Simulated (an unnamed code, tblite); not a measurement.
Forces on trans-Ru(SnMe3)2(CO)4 (C₁₀H₁₈O₄RuSn₂) at its PBE-D4/def2-SVP geometry. Charge 0, multiplicity 1.

In the def2 sets Ru, Sn take a core potential; there is no spin–orbit coupling. The xTB rows come from tblite. Single mean-field runs in def2-TZVP are fitted with def2-universal-jkfit.

GFN2-xTB (tblite), largest force 2.15 eV/Å:

```xyz
35
positions Å, forces eV/Å
Ru   -0.004    0.007    0.003   -0.001    0.001    0.000
Sn   -1.415    0.337   -2.321    0.494   -0.114    0.806
C    -1.005   -1.302   -3.707    0.036   -0.390   -0.467
C    -3.566    0.403   -1.948   -0.618    0.037   -0.027
C    -0.831    2.203   -3.297    0.076    0.477   -0.359
H    -1.580   -1.152   -4.643    0.433   -0.190    0.608
H    -1.297   -2.270   -3.255    0.191    0.554   -0.374
H     0.075   -1.332   -3.949   -0.678   -0.055    0.075
H    -3.903   -0.539   -1.475    0.111    0.607   -0.306
H    -3.811    1.248   -1.276    0.050   -0.533   -0.429
H    -4.105    0.538   -2.907    0.282   -0.095    0.711
H    -1.036    3.064   -2.631    0.146   -0.466   -0.494
H     0.250    2.184   -3.535   -0.673    0.103    0.092
H    -1.405    2.331   -4.236    0.441    0.001    0.630
Sn    1.414   -0.335    2.322   -0.496    0.118   -0.805
C     0.721   -2.127    3.363   -0.102   -0.459    0.373
C     3.549   -0.564    1.921    0.613   -0.081    0.019
C     1.141    1.370    3.660   -0.002    0.408    0.457
H     1.293   -2.261    4.302   -0.446    0.007   -0.627
H     0.865   -3.019    2.723   -0.114    0.489    0.479
H    -0.355   -2.032    3.607    0.666   -0.148   -0.092
H     3.723   -1.448    1.278   -0.004    0.550    0.408
H     3.943    0.335    1.408   -0.148   -0.587    0.333
H     4.094   -0.701    2.877   -0.287    0.089   -0.709
H     1.493    2.301    3.175   -0.223   -0.528    0.392
H     0.070    1.484    3.916    0.679    0.004   -0.087
H     1.719    1.209    4.592   -0.429    0.202   -0.608
C     1.630    0.223   -1.008    0.837    0.109   -0.522
O     2.606    0.353   -1.620   -1.817   -0.239    1.125
C    -1.638   -0.206    1.014   -0.832   -0.104    0.522
O    -2.614   -0.333    1.625    1.814    0.235   -1.123
C     0.061   -1.902   -0.293    0.033   -0.980   -0.149
O     0.100   -3.047   -0.467   -0.069    2.127    0.327
C    -0.070    1.916    0.302   -0.040    0.971    0.152
O    -0.112    3.061    0.479    0.077   -2.119   -0.331
```

PBE0-D4/def2-TZVP (unnamed code), largest force 2.43 eV/Å:

```
Ru 0.002 -0.002 -0.002
Sn -0.105 0.026 -0.181
C 0.016 -0.089 -0.078
C -0.115 0.004 0.011
C 0.027 0.103 -0.054
H 0.286 -0.082 0.453
H 0.138 0.470 -0.229
H -0.524 0.013 0.108
H 0.157 0.458 -0.233
H 0.112 -0.408 -0.329
H 0.253 -0.065 0.473
H 0.095 -0.415 -0.333
H -0.525 0.012 0.107
H 0.286 -0.053 0.457
Sn 0.106 -0.029 0.180
C -0.034 -0.099 0.058
C 0.115 -0.012 -0.013
C -0.009 0.091 0.076
H -0.286 0.056 -0.457
H -0.066 0.430 0.319
H 0.523 -0.048 -0.109
H -0.077 0.426 0.314
H -0.185 -0.437 0.254
H -0.256 0.066 -0.471
H -0.168 -0.452 0.245
H 0.520 -0.053 -0.116
H -0.286 0.088 -0.451
C 1.810 0.240 -1.149
O -2.033 -0.271 1.283
C -1.812 -0.236 1.149
O 2.035 0.266 -1.284
C 0.074 -2.132 -0.318
O -0.081 2.394 0.361
C -0.085 2.134 0.328
O 0.093 -2.395 -0.369
```

BHLYP-D4/def2-TZVP (unnamed code), largest force 4.19 eV/Å:

```
Ru 0.003 -0.003 -0.002
Sn -0.109 0.025 -0.181
C 0.041 -0.239 -0.225
C -0.325 0.013 0.023
C 0.070 0.279 -0.162
H 0.445 -0.146 0.680
H 0.218 0.705 -0.360
H -0.798 0.005 0.155
H 0.222 0.703 -0.352
H 0.152 -0.626 -0.499
H 0.363 -0.100 0.732
H 0.153 -0.619 -0.515
H -0.798 0.035 0.157
H 0.447 -0.058 0.691
Sn 0.109 -0.027 0.180
C -0.088 -0.269 0.172
C 0.324 -0.036 -0.028
C -0.020 0.246 0.218
H -0.448 0.065 -0.690
H -0.109 0.642 0.496
H 0.794 -0.090 -0.160
H -0.099 0.652 0.477
H -0.265 -0.672 0.383
H -0.368 0.098 -0.730
H -0.261 -0.676 0.384
H 0.793 -0.065 -0.167
H -0.444 0.157 -0.677
C 3.518 0.465 -2.211
O -3.436 -0.457 2.162
C -3.522 -0.459 2.212
O 3.439 0.449 -2.163
C 0.141 -4.133 -0.626
O -0.137 4.041 0.611
C -0.157 4.136 0.639
O 0.153 -4.042 -0.624
```

Wall time of the runs with 35 atoms in the input: PBE0-D4/def2-TZVP single point in the unnamed code, 5.5 s on one NVIDIA H100 GPU, with 2 threads; BHLYP-D4/def2-TZVP single point in the unnamed code, 6.5 s on one NVIDIA H100 GPU, with 2 threads. They ran on 2 threads of AMD EPYC 7R13, plus one NVIDIA H100 GPU. The hosts and some GPUs were shared, and the unnamed code was a development build.
